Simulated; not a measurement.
Reactions of C$_{2}$H$_{6}$ClNOSi (`CC(=O)N[SiH2]Cl`).

Isolated molecules relaxed with PBE0-D4/def2-TZVP; ΔE leaves out vibrations. CCSD(T)/CBS adds triple-zeta CCSD(T) − MP2 to the extrapolated MP2 energy (def2 sets, frozen cores). This one scheme is used for every species. Double bonds are as drawn, so ΔE can hold a change between cis and trans. Functionals use def2-TZVPP. Elements past krypton have def2 core potentials. For Ge, I outer-core shells are correlated without core-valence functions, which leaves a few kJ/mol of doubt a bond. Scalar relativity is left out up to krypton. One conformer a species, not always the lowest.

```
                                                                  reaction  ωB97X-V (kJ/mol)  CCSD(T)/CBS(def2) (kJ/mol)
       `CC(=O)N[SiH2]Cl` + `O[SiH](O)S` → `O[SiH](O)S[SiH2]Cl` + `CC(N)=O`                -6                          -5
         `CC(=O)N[SiH2]Cl` + `CN[SiH3]` → `CN([SiH3])[SiH2]Cl` + `CC(N)=O`               -10                         -10
                           `CC(=O)N[SiH2]Cl` + H₂ → `[SiH3]Cl` + `CC(N)=O`                42                          48
`CC(=O)N[SiH2]Cl` + `[SH][GeH2][Cl]` → `Cl[SiH2][S][GeH2][Cl]` + `CC(N)=O`                -4                          -4
 `CC(=O)N[SiH2]Cl` + `C=C[SiH](N)Cl` → `C=C[SiH](Cl)N[SiH2]Cl` + `CC(N)=O`                -3                          -1
     `CC(=O)N[SiH2]Cl` + `CC[SiH](O)O` → `O[SiH](O)C[SiH2]Cl` + `CNC(C)=O`                50                          55
                       `CC(=O)N[SiH2]Cl` + `CI` → `Cl[SiH2]CI` + `CC(N)=O`                63                          63
   `CC(=O)N[SiH2]Cl` + `B/C=C/[SiH3]` → `[SiH3]/C=C\[SiH2]Cl` + `BNC(C)=O`               -27                         -27
```

Largest T1 diagnostic: 0.015, for `BNC(C)=O`.

Wall-clock times of runs on species here (2 to 14 atoms): PBE0-D4/def2-TZVPP single point (20 runs), 0.05 to 15 s each on 2 to 4 threads, plus one NVIDIA H100 GPU for 4 of the runs; PBE0-D4/def2-TZVP vibrational analysis (12 runs), 0.15 s to 3.3 min each on 2 to 4 threads, plus one NVIDIA H100 GPU for one of the runs. They ran on various AMD EPYC, Arm Neoverse and Intel Xeon processors (where recorded). Some hosts and some GPUs were shared with other jobs. The program was a development build.
